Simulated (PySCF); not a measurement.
Computed with PBE-D3(BJ)/def2-TZVP // PBE-D3(BJ)/def2-SVP run with PySCF. Isolated molecules, 0 K electronic values unless said otherwise. 

Reference species: [Ta(F)5] (neutral, multiplicity 1).

The mean distance from the central atom to its bonded neighbours is 1.881 Å. The charge on the central atom (Mulliken) comes out as 1.57 e.

Changed species: [Ta(CH3)5] (5 of 5 F replaced by CH3; the reference has 0 of 5 F replaced by CH3).

**Question.** What does the change do to the mean distance from the central atom to its bonded neighbours and charge on the central atom (Mulliken)?

**Answer.** the mean distance from the central atom to its bonded neighbours rises by 0.299 Å, to 2.180 Å; the charge on the central atom (Mulliken) drops by 0.47 e, to 1.10 e.
